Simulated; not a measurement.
C₃H₃, charge +1, singlet, at a GFN2-xTB geometry (a state made from the parent by changing its charge); PBE/def2-TZVP run with an electronic-structure code.

Input for the program:
Input:
```yaml
crystal:
  periodic: [false, false, false]
  atoms:
    - {symbol: C, position_ang: [1.25797872, 0.12602999, 0.41916556]}
    - {symbol: C, position_ang: [0.09546177, 0.00580433, 0.03329170]}
    - {symbol: C, position_ang: [-1.16600528, -0.11676867, -0.38853805]}
    - {symbol: H, position_ang: [2.26494815, 0.24117708, 0.74906539]}
    - {symbol: H, position_ang: [-1.66396864, 0.70751037, -0.89936708]}
    - {symbol: H, position_ang: [-1.72559073, -1.03908139, -0.23321361]}
basis:
  gaussian:
    orbitals: def2-TZVP
hamiltonian:
  xc: pbe
total_charge: 1
```

Output, abridged:

```
Functional definition: PBE
672 factors; their error is unknown
mean field evaluation 1: about -3134.6597 eV, gradient 6.5e1 eV
mean field evaluation 2: about -3125.2600 eV, gradient 8.3e1 eV
mean field evaluation 4: about -3143.9021 eV, gradient 1.8e1 eV
mean field evaluation 8: about -3144.8557 eV, gradient 1.2e-1 eV
mean field evaluation 16: about -3144.8279 eV, gradient 9.9e-5 eV
mean field -3144.82794363 eV, -115.5702952876 hartree, gradient 2.0e-5 eV, S^2 0.000000; 0 other end points of the search recorded, 0 dependent functions left out
reference -3144.82797546 eV, -115.5702964572 hartree; 10, 10 occupied and 101, 101 virtual orbitals, 672 factors
Total energy: -3144.82797546 eV, -115.5702964572 hartree
```
